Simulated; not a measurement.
Species: Cd4+. Configuration: [Ar] 3d10 4s1.75 4p6 4d8 5d0.25 (fractional occupations, a model configuration). All-electron calculation, Dirac Kohn-Sham, BP86, spin-unpolarised, spherical densities, point nucleus; open shells fill j = l - 1/2 first. Program: a radial shooting solver on a logarithmic mesh with Libxc functionals.

Spin-orbit splittings of the eigenvalues, e(l+1/2) - e(l-1/2), with zeta = 2 splitting/(2l+1) and mean radii in bohr:

2p: occ. 6; splitting (eV) 192.6; zeta (eV) 128.4; <r> j=l-1/2 0.1112; <r> j=l+1/2 0.1164
3p: occ. 6; splitting (eV) 34.41; zeta (eV) 22.94; <r> j=l-1/2 0.3493; <r> j=l+1/2 0.3603
3d: occ. 10; splitting (eV) 6.994; zeta (eV) 2.797; <r> j=l-1/2 0.3325; <r> j=l+1/2 0.3360
4p: occ. 6; splitting (eV) 6.078; zeta (eV) 4.052; <r> j=l-1/2 0.9211; <r> j=l+1/2 0.9489
4d: occ. 8; splitting (eV) 0.8503; zeta (eV) 0.3401; <r> j=l-1/2 1.134; <r> j=l+1/2 1.145
4f: occ. 0; splitting (eV) 0.01157; zeta (eV) 0.003305; <r> j=l-1/2 2.793; <r> j=l+1/2 2.797
5p: occ. 0; splitting (eV) 0.9302; zeta (eV) 0.6202; <r> j=l-1/2 2.372; <r> j=l+1/2 2.432
5d: occ. 0.25; splitting (eV) 0.1181; zeta (eV) 0.04725; <r> j=l-1/2 3.213; <r> j=l+1/2 3.231

Cost: the run behind this took 0.17 s of wall time on one thread (processor not recorded).
